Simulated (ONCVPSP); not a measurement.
**Pseudopotential generation for Mg (Z = 12): ONCV, PBEsol, scalar-relativistic.**

The input file (ONCVPSP 4.0.1):

```
# ATOM AND REFERENCE CONFIGURATION
# atsym  z   nc   nv     iexc    psfile
  Mg 12.00    3    1  -116133      upf
#
#   n    l    f
    1    0    2.00
    2    0    2.00
    2    1    6.00
    3    0    2.00
#
# PSEUDOPOTENTIAL AND OPTIMIZATION
# lmax
    1
#
#   l,   rc,      ep,       ncon, nbas, qcut
    0    2.30    0.00    5    9    2.30
    1    2.30    0.18    4    9    3.20
#
# LOCAL POTENTIAL
# lloc, lpopt,  rc(5),   dvloc0
    0    5    2.30    0.00
#
# VANDERBILT-KLEINMAN-BYLANDER PROJECTORs
# l, nproj, debl
    0    0    2.10
    1    2    2.30
#
# MODEL CORE CHARGE
# icmod, fcfact, rcfact
    0    0.00    0.00
#
# LOG DERIVATIVE ANALYSIS
# epsh1, epsh2, depsh
   -2.00    5.00    0.02
#
# OUTPUT GRID
# rlmax, drl
    6.00    0.01
#
# TEST CONFIGURATIONS
# ncnf
    4
# nvcnf
#   n    l    f
    1
    3    0    1.00
#
    1
    3    0    1.50
#
    2
    3    0    1.00
    3    1    1.00
#
    2
    3    0    0.00
    3    1    2.00
#
```

Command:

```bash
oncvpsp.x < Mg.dat > Mg.out
```

The program printed (shortened: citation, most of the input echo, consistency checks and plot data are left out):

```
ONCVPSP  (Optimized Norm-Conservinng Vanderbilt PSeudopotential)
scalar-relativistic version 4.0.1

#   n    l    f        energy (Ha)
    1    0    2.00    -4.6180734E+01
    2    0    2.00    -2.9250022E+00
    2    1    6.00    -1.7107203E+00
    3    0    2.00    -1.7196491E-01

Reference configufation results
  iterations    26
  all-electron total energy (Ha)   -1.99840359D+02

Begin loop to  construct optimized pseudo wave functions
and semi-local pseudopoentials for all angular momenta

Calculating optimized projector #   1

 for l=   0

    Fraction of norm inside rc  0.271793
    Optimizing pswf for qcut=   2.30 a_B^-1,  ecut=   2.65 Ha
    Residual kinetic energy error=  3.48D-03 Ha

    Energy error per electron        Cutoff
         Ha          eV             Ha
         0.01000     0.27211        1.70
         0.00100     0.02721        4.47
         0.00010     0.00272       31.50
         0.00001     0.00027       40.59

   Wellstate for l =  1  n =  4
     eigenvalue =   0.1800
     asymptotic potential =   0.6800
     half-point radius = 11.2245

   Wellstate for l =  1  n =  5
     eigenvalue =   2.4800
     asymptotic potential =   2.9800
     half-point radius =  3.9630

Calculating optimized projector #   1

 for l=   1

    Fraction of norm inside rc  0.100164
    Optimizing pswf for qcut=   3.21 a_B^-1,  ecut=   5.15 Ha
    Residual kinetic energy error=  9.71D-06 Ha

    Energy error per electron        Cutoff
         Ha          eV             Ha
         0.01000     0.27211        0.85
         0.00100     0.02721        1.40
         0.00010     0.00272        3.21
         0.00001     0.00027        5.29

Calculating optimized projector #   2

 for l=   1

    Fraction of norm inside rc  0.184901
    Optimizing pswf for qcut=   3.21 a_B^-1,  ecut=   5.15 Ha
    Residual kinetic energy error=  1.57D-02 Ha

    Energy error per electron        Cutoff
         Ha          eV             Ha
         0.01000     0.27211        5.53
         0.00100     0.02721       10.41
         0.00010     0.00272       22.31
         0.00001     0.00027       47.40

Construct Vanderbilt / Kleinmman-Bylander projectors

B matrix Hermiticity error, ll=   1
   1   2    3.9607E-05

  Orthonormal projector coefficients -6.9227E-01  6.1828E-01

Pseudoatom total energy   -0.824263

Diagnostic tests using Vanderbilt-Kleinman-Bylander pseudopotentials
  1 or more projectors used as specified by nproj input data

   l    rcore       rmatch      e in        delta e   norm test  slope test

   0   2.3104765   2.3806276  -0.1719649  -0.0000003   1.0000003   0.9999931

   1   2.3104765   2.3806276   0.1800000   0.0000015   1.0000358   1.0000358
   1   2.3104765   2.3806276   2.4800000   0.0000180   1.0000726   1.0000726

 Testing for bound ghosts
   n   l    E NL Schr. Eq   E Basis Diag.   E Cutoff

   2   1       -0.048061       -0.018142     73.66

 Testing for highly-localized positive-energy ghosts
       l    <radius>/rc     E Basis Diag.   E Cutoff

Test configuration 0

   n   l     f        eae           eps        diff
   1   0  2.0000  -46.18073371
   2   0  2.0000   -2.92500224
   2   1  6.0000   -1.71072028
   3   0  2.0000   -0.17196491   -0.17196522   -3.16D-07

    Total energies and differences
      AE_ref= -1.99840359D+02  AE_tst= -1.99840359D+02  dif=  0.00D+00
      PS_ref= -8.24262853D-01  PS_tst= -8.24262853D-01  dif= -1.11D-16
      PSP excitation error=  1.11D-16

Test configuration 1

   n   l     f        eae           eps        diff
   1   0  2.0000  -46.51888254
   2   0  2.0000   -3.25805783
   2   1  6.0000   -2.04336711
   3   0  1.0000   -0.41564434   -0.41503816    6.06D-04

    Total energies and differences
      AE_ref= -1.99840359D+02  AE_tst= -1.99549283D+02  dif=  2.91D-01
      PS_ref= -8.24262853D-01  PS_tst= -5.33324274D-01  dif=  2.91D-01
      PSP excitation error=  1.38D-04

Test configuration 2

   n   l     f        eae           eps        diff
   1   0  2.0000  -46.33920990
   2   0  2.0000   -3.08150963
   2   1  6.0000   -1.86706563
   3   0  1.5000   -0.28971252   -0.28963736    7.52D-05

    Total energies and differences
      AE_ref= -1.99840359D+02  AE_tst= -1.99725374D+02  dif=  1.15D-01
      PS_ref= -8.24262853D-01  PS_tst= -7.09286481D-01  dif=  1.15D-01
      PSP excitation error=  8.66D-06

Test configuration 3

   n   l     f        eae           eps        diff
   1   0  2.0000  -46.25849609
   2   0  2.0000   -3.00147979
   2   1  6.0000   -1.78663997
   3   0  1.0000   -0.20670705   -0.20616357    5.43D-04
   3   1  1.0000   -0.07555842   -0.07564142   -8.30D-05

    Total energies and differences
      AE_ref= -1.99840359D+02  AE_tst= -1.99712678D+02  dif=  1.28D-01
      PS_ref= -8.24262853D-01  PS_tst= -6.96886609D-01  dif=  1.27D-01
      PSP excitation error=  3.05D-04

Test configuration 4

psatom: WARNING lschvkbb convergence error n,l,iter=   2   1   2
ea(ii),et,emin,emax -4.674321E-01 -4.206889E-01 -4.206889E-01 -4.206889E-01
run_config: WARNING for fully non-local PS atom, stg. 2
 WARNING no output for configuration 5
```

The run took about 1.9 s on one core of a shared server CPU.
